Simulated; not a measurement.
Values are calculated unless marked as measured or tabulated.
All-electron atom: Ni12+ in [Ne] 3s2 3p4. Code: a radial shooting solver on a logarithmic mesh with Libxc functionals. Model: Dirac Kohn-Sham, BLYP, spin-unpolarised, spherical densities, finite nucleus; open shells fill j = l - 1/2 first; Fermi nuclear charge, rms radius 3.7757 fm.

Radial electron density D(r) = 4 pi r^2 rho(r):

| r (bohr) | D(r) (e/bohr) |
|---|---|
| 0.0035 | 2.123 |
| 0.003914 | 2.583 |
| 0.004413 | 3.177 |
| 0.004936 | 3.841 |
| 0.005521 | 4.629 |
| 0.006176 | 5.556 |
| 0.006908 | 6.641 |
| 0.007726 | 7.898 |
| 0.008642 | 9.344 |
| 0.009666 | 10.99 |
| 0.01081 | 12.83 |
| 0.01209 | 14.88 |
| 0.01353 | 17.10 |
| 0.01513 | 19.48 |
| 0.01692 | 21.95 |
| 0.01893 | 24.46 |
| 0.02117 | 26.91 |
| 0.02368 | 29.19 |
| 0.0267 | 31.31 |
| 0.02986 | 32.85 |
| 0.0334 | 33.85 |
| 0.03736 | 34.22 |
| 0.04179 | 33.94 |
| 0.04674 | 33.04 |
| 0.05228 | 31.67 |
| 0.05848 | 30.06 |
| 0.06541 | 28.51 |
| 0.07316 | 27.36 |
| 0.08183 | 26.95 |
| 0.09153 | 27.49 |
| 0.1024 | 29.03 |
| 0.1145 | 31.39 |
| 0.1281 | 34.11 |
| 0.1433 | 36.57 |
| 0.1615 | 38.11 |
| 0.1807 | 37.87 |
| 0.2021 | 35.69 |
| 0.226 | 31.70 |
| 0.2528 | 26.46 |
| 0.2828 | 20.91 |
| 0.3163 | 16.04 |
| 0.3538 | 12.65 |
| 0.3957 | 11.04 |
| 0.4426 | 10.94 |
| 0.495 | 11.60 |
| 0.5537 | 12.11 |
| 0.6193 | 11.76 |
| 0.6927 | 10.35 |
| 0.7748 | 8.116 |
| 0.8667 | 5.625 |
| 0.9771 | 3.276 |
| 1.093 | 1.706 |
| 1.222 | 0.7612 |
| 1.367 | 0.2877 |
| 1.529 | 0.09080 |
| 1.711 | 0.02341 |
| 1.913 | 0.004758 |
| 2.14 | 0.0007388 |

D(r) has 3 maxima, at r = 0.0377, 0.168, 0.563 bohr, and minima at 0.0812, 0.422 bohr, inside which lie 2.11, 10.46 electrons.

The run behind this took 0.08 s on one thread of Arm Neoverse N1. The host was shared, so the time is rough.
